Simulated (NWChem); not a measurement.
```
                     SMILES   formula  geometry optimised at
-  ------------------------  --------  ---------------------
A                CCOC(=O)OC    C4H8O3          PBE0/def2-SVP
B  [F][V]([F])([F])([F])[F]       VF5    PBE-D3(BJ)/def2-SVP
C        O=C1C[SiH2][SiH2]1  C2H6OSi2          PBE0/def2-SVP
D             C1B(F)C(O1)=O  C2H2BFO2          PBE0/def2-SVP
```

Question: Rank by dipole moment, lowest first, as NWChem gives it at BLYP/def2-SVP. Flexible species stand in one conformer each, which need not be the lowest.

Answer: B (0.00 D), A (0.56 D), C (2.14 D), D (3.45 D)
